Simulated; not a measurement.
Consider the redistribution: `C[O][Ga]([OH])[SH]` + `CC(C)[SiH3]` → `C[O][Ga]([CH3])[SH]` + `CC(O)[SiH3]`.

Program: an electronic-structure code. Geometries: PBE0-D4/def2-TZVP. ΔE: electronic, gas phase. CCSD(T)/CBS is the MP2 limit (def2-TZVPP, def2-QZVPP) plus CCSD(T) − MP2 in def2-TZVPP, frozen cores. Functionals use def2-TZVPP. B3LYP here is the variant with VWN-RPA as its local correlation; programs differ in this. For Ga outer-core shells are correlated without core-valence functions, which leaves a few kJ/mol of doubt a bond. Scalar relativity is left out up to krypton. One conformer a species, not always the lowest.

Q: Is it downhill or uphill in electronic energy at CCSD(T)/CBS, and by how much? (Estimate.)

A: Computed: Uphill: ΔE = +107.6 kJ/mol.

Q: What do these levels give: ωB97X-V, ωB97M-V, PBE0, B3LYP, HF/def2-TZVPP, MP2/def2-TZVPP, CCSD/def2-TZVPP, HF/def2-QZVPP, MP2/def2-QZVPP, SCS-MP2/def2-QZVPP, HF/CBS(def2), MP2/CBS(def2)? (Estimate.)

A: the program gave: ωB97X-V 104.6, ωB97M-V 103.0, PBE0 100.4, B3LYP 99.5, HF/def2-TZVPP 110.5, MP2/def2-TZVPP 118.3, CCSD/def2-TZVPP 110.7, HF/def2-QZVPP 111.5, MP2/def2-QZVPP 116.9, SCS-MP2/def2-QZVPP 115.7, HF/CBS(def2) 111.7, MP2/CBS(def2) 115.3 kJ/mol.

Largest T1 diagnostic among the species: 0.014.

From PBE to PBE0 (25 % exact exchange), in def2-TZVPP and without D4, ΔE moves by +3.9 kJ/mol.

Wall times of runs on species here (10 to 14 atoms): PBE0-D4/def2-TZVPP single point (4 runs), 2.4 to 18 s each on 2 to 4 threads, plus one NVIDIA H100 GPU for one of the runs; CCSD(T)/def2-QZVPP single point, 5.4 min on one NVIDIA H100 GPU, with 2 threads. They ran on various AMD EPYC and Intel Xeon processors (where recorded). Some hosts and some GPUs were shared with other jobs. The program was a development build.
